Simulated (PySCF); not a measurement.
States of one metal complex from SC-NEVPT2 in the d shell, PySCF, above the ground state:

```
2S+1  degeneracy  energy / cm⁻¹  f (electric dipole)
   5           1              0                    –
   5           2            122                    0
   3           1          11166                    –
   3           2          11200                    –
   5           2          11341                    0
   1           1          11435                    –
   3           2          15933                    –
   3           1          16006                    –
   1           1          20706                    –
   1           2          20733                    –
   3           2          20838                    –
   3           1          20891                    –
```

Q: Which of these complexes, all computed at model or optimised geometries, gave the data?
A. [Fe(NH3)6]2+ (d6, octahedral)
B. Cr(SH)2 (d4, linear)
C. [FeCl5]3- (d6, trigonal bipyramidal)
D. [Cr(CN)5]3- (d4, trigonal bipyramidal)

A: A. [Fe(NH3)6]2+ (d6, octahedral) has 5Ag (from 5T2g), then 5Eg (from 5T2g) at 122, 3Ag (from 3T1g) at 11166 cm⁻¹ (NEVPT2). The others: [Cr(CN)5]3- (d4, trigonal bipyramidal) has 5A1, then 3B1 at 13267, 3A2 at 13577 cm⁻¹ (NEVPT2); [FeCl5]3- (d6, trigonal bipyramidal) has 5A'', then 5A'' at 577, 5A' at 1828 cm⁻¹ (NEVPT2); Cr(SH)2 (d4, linear) has 5Bg, then 5Ag at 2910, 5Ag at 5520 cm⁻¹ (NEVPT2).

On [Fe(NH3)6]2+: 5Eg (from 5T2g) (122 cm⁻¹) lies within 300 cm⁻¹ of 5Ag (from 5T2g) at NEVPT2 level, inside the method's error: they are parts of one split term, whose order is undecided. NEVPT2 lifts 5Eg from 9042 to 11341 cm⁻¹; on the d shell alone it tends to overshoot states that fill the eg-type orbitals. The geometry optimisation stopped short of its thresholds.

Run times: 4 timed runs behind this (inputs of 5 to 25 atoms) took 6.3 to 50 s of wall time each, on one thread of Arm Neoverse V2 or Intel Xeon 6975P-C. The hosts were shared with other jobs, which can slow a run.
